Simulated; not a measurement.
TiCpCl2(PH3) (C5H8Cl2PTi). Total charge 0; doublet. Geometry r2SCAN-D4/def2-SVP, basis def2-TZVP.

| run | HOMO (eV) | LUMO (eV) |
| --- | --- | --- |
| A | -5.93 | -1.87 |
| B | -7.50 | -0.65 |
| C | -4.18 | -2.97 |
| D | -3.80 | -3.07 |
| E | -5.58 | -1.94 |

No other spin state of charge 0 was run.

HOMO and LUMO are taken over both spins.

Task: The runs used BHLYP, PBE, PBE0, r2SCAN, r2SCAN0. Estimate which is which.

Result: A r2SCAN0 (25 % exact exchange); B BHLYP (50 % exact exchange); C r2SCAN (0 % exact exchange); D PBE (0 % exact exchange); E PBE0 (25 % exact exchange). Exact exchange lowers occupied and raises empty levels; among semilocal functionals meta-GGAs tend to open the gap a little, and such runs are hard to tell apart. The gap grows from 0.73 eV (PBE) to 6.85 eV (BHLYP).

Time and hardware: 5 timed runs behind this (inputs of 17 atoms) took 23 s to 3.8 min of wall time each (median 90 s), on 4 threads of Arm Neoverse V1. Among them: r2SCAN-D4/def2-TZVP single point, 50 s. The hosts were shared, and the program was a development build.
